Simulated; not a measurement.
Results of a calculation; reference values are marked as such.
Species: Hg2+. Configuration: [Kr] 4d10 4f14 5s1 5p6 5d10 6s1 (not the ground configuration). Level of theory: scalar-relativistic Kohn-Sham, PBE, spin-polarised, spherical densities, finite nucleus; open shells are filled with parallel spins first (spin-orbit coupling, left out, can overturn this in heavy ions); Fermi nuclear charge, rms radius 5.4648 fm (a radial shooting solver on a logarithmic mesh with Libxc functionals).

Unscreened Slater integrals over Kohn-Sham orbitals (cm^-1). They are taken over the spin-up orbitals.

integral    value
F0(6s,6s)   85950
F0(6s,5d)  101160
G2(6s,5d)   22881
F0(6s,5p)  106000
G1(6s,5p)  8142.1
F0(6s,4f)  112640
G3(6s,4f)  3225.2
F0(5d,5d)  143400
F2(5d,5d)   74567
F4(5d,5d)   49554
F0(5d,5p)  162230
F2(5d,5p)   80951
G1(5d,5p)   97895
G3(5d,5p)   60764
F0(5d,4f)  185520
F2(5d,4f)   44158
F4(5d,4f)   20653
G1(5d,4f)   13811
G3(5d,4f)   13374
G5(5d,4f)   10809
F0(5p,5p)  192280
F2(5p,5p)  103710
F0(5p,4f)  237030
F2(5p,4f)   73697
G2(5p,4f)   27032
G4(5p,4f)   23209
F0(4f,4f)  416450
F2(4f,4f)  207980
F4(4f,4f)  132700
F6(4f,4f)   96126

Cost: the run behind this needed 0.36 s (wall time) on one thread (processor not recorded).
